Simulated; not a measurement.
The vanadium ion V4+, 19 electrons, occupied as [Ar] 3d1 (the NIST ground configuration).

Calculated with a radial shooting solver on a logarithmic mesh with Libxc functionals: scalar-relativistic Kohn-Sham, SCAN, spin-polarised, spherical densities, finite nucleus; open shells are filled with parallel spins first; meta-GGA in the generalised Kohn-Sham scheme; Fermi nuclear charge, rms radius 3.6002 fm.

Energy parts (hartree):
total: -945.79765
kinetic: 954.73329
electron-nucleus: -2212.27222
Hartree: 355.70030
exchange-correlation: -43.95903

Orbitals (lengths in bohr, moments of r in powers of bohr):
1s down: occ. 1; eigenvalue (hartree) -199.9829; <r^2> 0.005942
1s up: occ. 1; eigenvalue (hartree) -199.9825; <r^2> 0.005942
2s up: occ. 1; eigenvalue (hartree) -24.55251; <r^2> 0.1117
2s down: occ. 1; eigenvalue (hartree) -24.52758; <r^2> 0.1115
2p up: occ. 3; eigenvalue (hartree) -20.79522; <r^2> 0.09237
2p down: occ. 3; eigenvalue (hartree) -20.77676; <r^2> 0.09216
3s up: occ. 1; eigenvalue (hartree) -4.65021; <r^2> 0.9738
3s down: occ. 1; eigenvalue (hartree) -4.58601; <r^2> 0.9781
3p up: occ. 3; eigenvalue (hartree) -3.61573; <r^2> 1.090
3p down: occ. 3; eigenvalue (hartree) -3.55356; <r^2> 1.094
3d up: occ. 1; eigenvalue (hartree) -2.03139; <r^2> 1.406

The highest occupied level is 3d up at -55.277 eV. The electron density at the nucleus is 9935 e/bohr^3 (large components only). Summed over all electrons, <r^2> = 10.70 bohr^2, which gives a Langevin (diamagnetic) susceptibility term of -8.47 x 10^-6 cm^3/mol. The density falls to 0.001 e/bohr^3 at r = 2.52 bohr. The spin density at the nucleus is -0.2782 e/bohr^3 (1s 0.0054, 2s -0.6343, 3s 0.3507). For comparison, the ionisation energy in NIST's Atomic Spectra Database is 65.282 eV (measured). In exact Kohn-Sham theory the highest level is minus the ionisation energy, but local and semilocal functionals leave it too shallow, through self-interaction and a potential that decays too fast; potentials with the right tail come closer.

Empty levels of this run are not shown, since the potential may be unsettled where no density lies.

The calculation behind this needed 0.15 s of wall time on one thread of AMD EPYC 7R43. The host was shared with other jobs, which can slow a run.
